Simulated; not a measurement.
`OC[CH2][InH2]` + CH₃NH₂ → `C[NH][InH2]` + `CCO` at 298.15 K and 1 bar (ligand exchange at the In–C bond).

Calculated with an electronic-structure code (gas phase, PBE0-D4/def2-TZVP geometries, no zero-point term in ΔE). CBS: MP2 limit from def2 TZ/QZ plus the TZ coupled-cluster correction, frozen cores. Elements past krypton have def2 core potentials. For In outer-core shells are correlated without core-valence functions, which leaves a few kJ/mol of doubt a bond. One conformer a species, not always the lowest. Close contacts that the SMILES don't draw, and that count in the energies: In···O 2.48 Å in `OC[CH2][InH2]`.

```tsv
species	CCSD(T)/CBS energy (Eh)	H − E (kJ/mol)	S (J/(mol·K))
`OC[CH2][InH2]`	-345.27060	234.2	338.5
CH₃NH₂	-95.75281	180.0	240.4
`C[NH][InH2]`	-286.14916	189.4	318.2
`CCO`	-154.88256	224.2	269.4
```

H − E and S are ideal-gas, rigid-rotor, harmonic terms from PBE0-D4/def2-TZVP, for one conformer and one mirror image of each species. 1 Eh = 2625.50 kJ/mol, R = 8.31446 J/(mol·K).

**Question.** By hand: ΔE, ΔH, ΔS and ΔG.

**Answer.** ΔE = (-286.14916) + (-154.88256) − (-345.27060) − (-95.75281) = -0.00831 Eh = -21.8 kJ/mol. Δ(H − E) = 189.4 + 224.2 − 234.2 − 180.0 = -0.6, so ΔH = -22.4 kJ/mol. ΔS = 318.2 + 269.4 − 338.5 − 240.4 = 8.7 J/(mol·K). ΔG = -22.4 − 298.15 × (8.7)/1000 = -25.0 kJ/mol.

**Question.** By hand: the equilibrium constant, and the temperature at which ΔG would vanish if ΔH and ΔS stayed fixed.

**Answer.** log₁₀ K = −ΔG/(RT ln 10) = 4.4. ΔH and −TΔS have one sign here, so there is no such temperature.

The number of gas molecules stays the same, so ΔS is small and ΔH decides. A doubt of 5 kJ/mol in ΔE shifts log₁₀ K by 0.9 here. Other conformers and mirror images would add mixing entropy, several J/(mol·K) or more a flexible species. These are equilibria of isolated gas molecules and say nothing of rates. Largest T1 diagnostic: 0.016 (customary marks: 0.02 for closed shells, 0.045 for open ones).

ΔS is within the doubt of such terms, so its sign, and with it that verdict, could turn.

Wall times of runs on species here (7 to 11 atoms): PBE0-D4/def2-TZVP relaxation (4 runs), 4.4 to 39 s each; PBE0-D4/def2-TZVP vibrational analysis (4 runs), 25 s to 2.3 min each. They ran on 2 to 4 threads of Arm Neoverse V2 (where recorded). Some hosts were shared, so the times are rough. The program was a development build.
